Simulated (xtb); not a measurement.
Intended: Cl$_{2}$Pb, singlet, geometry from GFN2-xTB (such geometries of metal compounds can be far from the true shape), xtb with GFN2-xTB.

xtb was given this input:
```
$ xtb mol.xyz --gfn 2 --chrg 0 --uhf 0 --json

# file mol.xyz
3

Pb    0.00765115   -0.01117216    0.46344358
Cl    1.26191218    1.44651416   -1.10463352
Cl   -1,29881774   -1.39262489   -1.13080023
```

Output, abridged:

```
   ID    Z sym.   atoms
    1   82 Pb     1
    2   17 Cl     2, 3

           -------------------------------------------------
          |                Calculation Setup                |
           -------------------------------------------------

           -------------------------------------------------
          |                 G F N 2 - x T B                 |
           -------------------------------------------------

          ...................................................
          :                      SETUP                      :
          :.................................................:
          :  # basis functions                  24          :
          :  # atomic orbitals                  22          :
          :  # shells                            8          :
          :  # electrons                        18          :
          :  max. iterations                   250          :
          :  Hamiltonian                  GFN2-xTB          :
          :  restarted?                      false          :
          :  GBSA solvation                  false          :
          :  PC potential                    false          :
          :  electronic temp.          300.0000000     K    :
          :  accuracy                    1.0000000          :
          :  -> integral cutoff          0.2500000E+02      :
          :  -> integral neglect         0.1000000E-07      :
          :  -> SCF convergence          0.1000000E-05 Eh   :
          :  -> wf. convergence          0.1000000E-03 e    :
          :  Broyden damping             0.4000000          :
          :  net charge                          0          :
          :  unpaired electrons                  0          :
          ...................................................

 iter      E             dE          RMSdq      gap      omega  full diag
   1    -11.4586753 -0.114587E+02  0.905E+00    4.46       0.0  T
   2    -11.4913781 -0.327028E-01  0.426E+00    3.00       1.0  T
   3    -11.4918666 -0.488568E-03  0.189E+00    2.76       1.0  T
   4    -11.4919904 -0.123727E-03  0.542E-01    2.85       1.0  T
   5    -11.4920696 -0.792707E-04  0.214E-01    2.79       1.0  T
   6    -11.4920876 -0.179677E-04  0.189E-01    2.82       1.0  T
   7    -11.4921120 -0.243513E-04  0.789E-02    2.80       1.0  T
   8    -11.4921138 -0.187874E-05  0.221E-02    2.81       2.6  T
   9    -11.4921142 -0.312201E-06  0.160E-02    2.81       3.6  T
[...]
         :: total energy             -11.490480837226 Eh    ::
[...]
        17                          0.0437420               1.1903
        18                          0.0493853               1.3438
        19                          0.0501338               1.3642
        20                          0.0504322               1.3723
       ...                                ...                  ...
        22                          0.0721071               1.9621
      -------------------------------------------------------------
                  HL-Gap            0.1033142 Eh            2.8113 eV
             Fermi-level           -0.3597874 Eh           -9.7903 eV

     #   Z          covCN         q      C6AA      α(0)
     1  82 Pb       1.702     0.774   421.452    42.879
     2  17 Cl       0.843    -0.412   112.536    16.229
     3  17 Cl       0.858    -0.362   110.821    16.105

 Mol. C6AA /au·bohr⁶  :       1709.652782
 Mol. C8AA /au·bohr⁸  :     153752.726376
 Mol. α(0) /au        :         75.212437

Wiberg/Mayer (AO) data.
largest (>0.10) Wiberg bond orders for each atom

 ---------------------------------------------------------------------------
     #   Z sym  total        # sym  WBO       # sym  WBO       # sym  WBO
 ---------------------------------------------------------------------------
     1  82 Pb   1.950 --     3 Cl   1.021     2 Cl   0.929
     2  17 Cl   1.001 --     1 Pb   0.929
     3  17 Cl   1.093 --     1 Pb   1.021
 ---------------------------------------------------------------------------

Topologies differ in total number of bonds
Writing topology from bond orders to xtbtopo.mol

molecular dipole:
                 x           y           z       tot (Debye)
 q only:       -0.287      -0.189       2.312
   full:       -0.216      -0.091       2.442       6.236
molecular quadrupole (traceless):
                xx          xy          yy          xz          yz          zz
 q only:        0.585      -6.729      -2.340       0.896       0.449       1.756
  q+dip:        0.187      -8.009      -3.452       0.181      -0.400       3.265
   full:        0.663      -8.537      -3.198       0.365      -0.290       2.536

           -------------------------------------------------
          | TOTAL ENERGY              -11.490480837226 Eh   |
          | GRADIENT NORM               0.037526342627 Eh/α |
          | HOMO-LUMO GAP               2.811321620467 eV   |
           -------------------------------------------------

normal termination of xtb
```

### Question
Diagnose this run.

### Answer
A coordinate of atom 3 has a decimal comma. The run ends without an error, but with the wrong result: -11.49048 Eh against -11.49393 Eh for the correct input (2.16 kcal/mol). Signs: gap 2.81 eV in place of 2.70 eV; gradient norm 0.038 Eh/bohr in place of 0.000 Eh/bohr. Mend: use a decimal point.
```diff
-Cl   -1,29881774   -1.39262489   -1.13080023
+Cl    -1.29881774    -1.39262489    -1.13080023
```
